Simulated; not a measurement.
Results of a calculation; reference values are marked as such.
Species: At0.75+. Configuration: [Hg] 6p(up 3, down 1.25) (fractional occupations, a model configuration).

Level of theory: scalar-relativistic Kohn-Sham, LDA (Slater exchange, Perdew-Wang correlation), spin-polarised, spherical densities, finite nucleus; Fermi nuclear charge, rms radius 5.5391 fm (a radial shooting solver on a logarithmic mesh with Libxc functionals).

Energy parts (hartree):
part                       energy
total                 -22847.7476
kinetic                26075.9309
electron-nucleus      -57221.5626
Hartree                 8696.8436
exchange-correlation    -398.9595

Orbitals (lengths in bohr, moments of r in powers of bohr):
| orbital | occ. | eigenvalue (hartree) | <r^2> | <r^4> |
|---|---|---|---|---|
| 1s up | 1 | -3520.226 | 0.0003257 | 2.961e-07 |
| 1s down | 1 | -3520.225 | 0.0003257 | 2.961e-07 |
| 2s up | 1 | -638.5020 | 0.004916 | 0.00004206 |
| 2s down | 1 | -638.5014 | 0.004916 | 0.00004206 |
| 2p up | 3 | -543.5613 | 0.004238 | 0.00003572 |
| 2p down | 3 | -543.5603 | 0.004238 | 0.00003572 |
| 3s up | 1 | -155.9649 | 0.03156 | 0.001500 |
| 3s down | 1 | -155.9641 | 0.03156 | 0.001500 |
| 3p up | 3 | -129.0166 | 0.03297 | 0.001701 |
| 3p down | 3 | -129.0157 | 0.03297 | 0.001701 |
| 3d up | 5 | -102.6745 | 0.02733 | 0.001305 |
| 3d down | 5 | -102.6737 | 0.02733 | 0.001305 |
| 4s up | 1 | -36.88788 | 0.1491 | 0.03197 |
| 4s down | 1 | -36.88658 | 0.1491 | 0.03196 |
| 4p up | 3 | -28.05580 | 0.1716 | 0.04325 |
| 4p down | 3 | -28.05438 | 0.1716 | 0.04324 |
| 4d up | 5 | -18.19821 | 0.1906 | 0.05671 |
| 4d down | 5 | -18.19665 | 0.1906 | 0.05670 |
| 4f up | 7 | -7.40583 | 0.2072 | 0.08092 |
| 4f down | 7 | -7.40414 | 0.2071 | 0.08088 |
| 5s up | 1 | -7.10023 | 0.6952 | 0.6886 |
| 5s down | 1 | -7.09667 | 0.6951 | 0.6879 |
| 5p up | 3 | -4.54156 | 0.9012 | 1.190 |
| 5p down | 3 | -4.53747 | 0.9001 | 1.185 |
| 5d up | 5 | -1.70661 | 1.451 | 3.412 |
| 5d down | 5 | -1.69805 | 1.440 | 3.345 |
| 6s up | 1 | -0.96666 | 4.178 | 26.04 |
| 6s down | 1 | -0.93523 | 4.155 | 25.90 |
| 6p up | 3 | -0.47974 | 7.067 | 78.20 |
| 6p down | 1.25 | -0.44567 | 7.217 | 82.95 |

The highest occupied level is 6p down at -12.127 eV. The density falls to 0.001 e/bohr^3 at r = 4.39 bohr. The spin density at the nucleus is -8.843 e/bohr^3 (1s -0.703, 2s 0.198, 3s 0.152, 4s -0.039, 5s -0.106, 6s -8.345). Summed over all electrons, <r^2> = 66.51 bohr^2, which gives a Langevin (diamagnetic) susceptibility term of -52.7 x 10^-6 cm^3/mol.

Run time: the calculation behind this needed 0.31 s of wall time on one thread (processor not recorded).
